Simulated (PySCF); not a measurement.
PySCF input:

```python
from pyscf import gto, scf, dft

mol = gto.M(
    atom='''
    Li   -1.02562525   -0.63876841   -0.86919036
    O     0.28597198    0.13039418    0.24605443
    H     0.78909988    0.87315175    0.63913559
    ''',
    basis='def2-tzvpd',
    charge=1,
    spin=1,
    verbose=4,
)

mf = scf.UHF(mol).density_fit(auxbasis='def2-universal-jkfit')
mf.conv_tol = 1e-9
mf.max_cycle = 100
mf.max_memory = 1500
mf.kernel()
if not mf.converged:
    mf = mf.newton()
    mf.kernel(mf.make_rdm1())
for _ in range(2):
    mo, _, stable, _ = mf.stability(return_status=True)
    if stable:
        break
    mf.kernel(mf.make_rdm1(mo, mf.mo_occ))
mf.analyze()
```

Which total energy does the run end on?

-82.69778 Eh (HF/def2-TZVPD).
